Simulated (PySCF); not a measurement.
Compound: C₈H₁₄Ge.
SMILES with atom numbers: `[CH:1]#[C:2][Ge@@H:3]1[CH2:4][CH2:5][CH2:6][C@@H:7]([CH3:8])[CH2:9]1` (hydrogens: H10 on C1; H11 on Ge3; H12, H13 on C4; H14, H15 on C5; H16, H17 on C6; H18 on C7; H19, H20, H21 on C8; H22, H23 on C9)

Level of theory: PBE0-D3(BJ)/def2-SVP geometry optimisation, gas phase (PySCF 2.14.0).

Question: Give the optimised bond lengths and angles.

Answer: 
```json
{"bond": "C1≡C2", "length (bohr)": "2.300"}
{"bond": "C2–Ge3", "length (bohr)": "3.607"}
{"bond": "Ge3–C4", "length (bohr)": "3.698"}
{"bond": "C4–C5", "length (bohr)": "2.892"}
{"bond": "C5–C6", "length (bohr)": "2.893"}
{"bond": "C6–C7", "length (bohr)": "2.908"}
{"bond": "C7–C8", "length (bohr)": "2.884"}
{"bond": "C7–C9", "length (bohr)": "2.902"}
{"bond": "Ge3–C9", "length (bohr)": "3.703"}
{"bond": "C1–H10", "length (bohr)": "2.033"}
{"bond": "Ge3–H11", "length (bohr)": "2.913"}
{"bond": "C4–H12", "length (bohr)": "2.080"}
{"bond": "C4–H13", "length (bohr)": "2.085"}
{"bond": "C5–H14", "length (bohr)": "2.086"}
{"bond": "C5–H15", "length (bohr)": "2.085"}
{"bond": "C6–H16", "length (bohr)": "2.084"}
{"bond": "C6–H17", "length (bohr)": "2.089"}
{"bond": "C7–H18", "length (bohr)": "2.089"}
{"bond": "C8–H19, C8–H20, C8–H21", "length (bohr)": "2.081"}
{"bond": "C9–H22", "length (bohr)": "2.081"}
{"bond": "C9–H23", "length (bohr)": "2.084"}
```

Bonds in one row agree within 0.02 bohr and their mean is given. A selection of angles:
```json
{"angle": "C1–C2–Ge3", "degrees": "178.6"}
{"angle": "C2–Ge3–C4", "degrees": "110.7"}
{"angle": "C2–Ge3–C9", "degrees": "109.7"}
{"angle": "C4–Ge3–C9", "degrees": "103.4"}
{"angle": "Ge3–C4–C5", "degrees": "110.5"}
{"angle": "C4–C5–C6", "degrees": "114.5"}
{"angle": "C5–C6–C7", "degrees": "116.7"}
{"angle": "C6–C7–C8", "degrees": "112.2"}
{"angle": "C6–C7–C9", "degrees": "112.7"}
{"angle": "C8–C7–C9", "degrees": "111.7"}
{"angle": "Ge3–C9–C7", "degrees": "111.6"}
```

Dihedral angles: C2–Ge3–C4–C5 -159° (antiperiplanar); Ge3–C4–C5–C6 54° (synclinal); C4–C5–C6–C7 -67° (synclinal); C5–C6–C7–C8 -61° (synclinal); C6–C7–C9–Ge3 -54° (synclinal); C2–Ge3–C9–C7 160° (antiperiplanar).

The C–C distances run from 1.217 Å (C1≡C2, drawn triple) to 1.539 Å (C6–C7, drawn single), a spread of 0.322 Å. Ge3 (germanium bonded to 3 C and H) is distorted tetrahedral (angles from 103.4° to 113.4°). The 6-membered ring Ge3–C4–C5–C6–C7–C9 has internal angles of 103.4° to 116.7° (sum 669°, against 720° for a flat polygon); it is puckered, 0.24 Å rms from its mean plane, widest ring torsion 67°. The 3 C–Ge bonds span 1.909 Å (C2–Ge3, drawn single) to 1.959 Å (Ge3–C9, drawn single), a spread of 0.050 Å. Of the pairs four or more bonds apart, H14···H21 is among the closest relative to their van der Waals radii: 2.29 Å, 95 % of the sum of Bondi's values.

Point group: C1 (no symmetry element, even within 0.4 Å). No PBE0-D3(BJ)/def2-SVP frequencies stand behind this structure, so it isn't proved a minimum. One conformer, not necessarily the lowest.

The run took 4.8 min on one thread, Intel Xeon Platinum 8375C at 2.90 GHz (x86_64), shared host with 64 logical CPUs at a one-minute load of 55, and the process peaked at 1.1 GiB of memory. That covers the optimisation of the geometry.
